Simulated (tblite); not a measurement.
Torsional barriers computed with GFN2-xTB (tblite), climbing-image nudged elastic band, gas phase; electronic energies of the top image counted from the start geometry. The bands met a force threshold of 0.05 eV/Å; their tops weren't refined or checked by frequencies and can lie a kcal/mol or more above the method's true saddle points. Atom numbers follow the mapped SMILES.

Problem. Rank the forward barriers of these bands, lowest first.
A. `[CH3:1][C:2](=[S:3])[CH2:4][CH2:5][Br:6]`: C2–C4–C5–Br6 from 69° to 179°
B. `[CH3:1][C@@H:2]([F:3])[C@@H:4]([CH3:5])[F:6]`: C1–C2–C4–C5 from 49° to -169°
C. `[CH3:1][CH:2]([CH3:3])[CH:4]([F:5])[F:6]`: C3–C2–C4–F6 from -175° to -60°
D. `[N:1]#[C:2][CH2:3][CH2:4][CH2:5][CH2:6][C:7](=[O:8])[O-:9]` (charge -1): C3–C4–C5–C6 from 49° to 163°

Solution. C (2.3 kcal/mol), A (3.2 kcal/mol), B (4.3 kcal/mol), D (5.9 kcal/mol).

| SMILES | ends of the turned bond | barrier (kcal/mol) | end above start (kcal/mol) | dihedral at top (°) | bond at start (Å) | bond at top (Å) | Eyring rate at 298 K (s⁻¹) |
| --- | --- | --- | --- | --- | --- | --- | --- |
| CC(C)C(F)F | sp3 CH carbon / CHF2 carbon | 2.3 | -0.5 | -116 | 1.528 | 1.540 | 1 × 10^11 |
| CC(=S)CCBr | chain CH2 carbon / sp3 C–Br carbon | 3.2 | 0.7 | 125 | 1.525 | 1.538 | 3 × 10^10 |
| C[C@@H](F)[C@@H](C)F | sp3 C–F carbon / sp3 C–F carbon | 4.3 | 0.2 | 121 | 1.533 | 1.552 | 4 × 10^9 |
| N#CCCCCC(=O)[O-] | chain CH2 carbon / chain CH2 carbon | 5.9 | 5.3 | 135 | 1.530 | 1.536 | 3 × 10^8 |

Rates take the electronic barrier for the free energy of activation. GFN2-xTB barriers can miss by several kcal/mol, and conformer orders can be wrong, so the ranking may change at better levels.

Run times: 4 timed runs behind this (inputs of 13 to 17 atoms) took 1.1 to 5.8 s of wall time each, on one thread of Arm Neoverse V1 or Arm Neoverse V2 (where recorded). Some hosts were shared with other jobs, which can slow a run.
